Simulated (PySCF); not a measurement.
**Dipole response of Cf(76+) (californium, charge +76)**

[Ar] 3d4, high-spin 5D determinant. All numbers are calculated (PySCF 2.14, the spin-free X2C one-electron Hamiltonian (Gaussian nucleus), in an even-tempered Gaussian basis (16 s from 27 bohr⁻², ratio 2.5; 13 p from 35 bohr⁻², ratio 2.5; 7 d from 35 bohr⁻², ratio 2.5; 4 f from 120 bohr⁻², ratio 2.7; 3 g from 190 bohr⁻², ratio 2.7)). Coupled (time-dependent) response in atomic units; α is the mean over directions.

| method | mean α (bohr³) | α xx, yy, zz | C₆ (like pair) | S(−4) |
| --- | --- | --- | --- | --- |
| UHF | 0.0007061 | 0.0007393, 0.0007393, 0.0006398 | 2.502e-05 | 3.436e-07 |
| PBE0 | 0.0007054 | 0.0007389, 0.0007389, 0.0006384 | 2.501e-05 | 3.427e-07 |

S(−4) is the Cauchy moment in α(ω) = α(0) + S(−4) ω² + …

Spin-orbit coupling is absent.

α(iu) at PBE0:

```json
{"u (hartree)": "0", "α(iu) (bohr³)": "0.0007054"}
{"u (hartree)": "7.00", "α(iu) (bohr³)": "0.0006891"}
{"u (hartree)": "14.0", "α(iu) (bohr³)": "0.0006459"}
{"u (hartree)": "28.0", "α(iu) (bohr³)": "0.0005283"}
{"u (hartree)": "42.0", "α(iu) (bohr³)": "0.0004252"}
{"u (hartree)": "56.0", "α(iu) (bohr³)": "0.0003520"}
{"u (hartree)": "70.0", "α(iu) (bohr³)": "0.0003015"}
{"u (hartree)": "105", "α(iu) (bohr³)": "0.0002273"}
{"u (hartree)": "140", "α(iu) (bohr³)": "0.0001847"}
{"u (hartree)": "210", "α(iu) (bohr³)": "0.0001315"}
{"u (hartree)": "350", "α(iu) (bohr³)": "7.510e-05"}
```

For an ion, C₆ is the dispersion term alone; charge-induced terms of lower order in 1/R come first.

The components differ because the open shell of this determinant is not spherical; for a pure term their mean is the scalar polarisability.

Spin-orbit coupling is strong in this species (close to jj coupling), so the high-spin LS determinant is a model state, not a physical level.
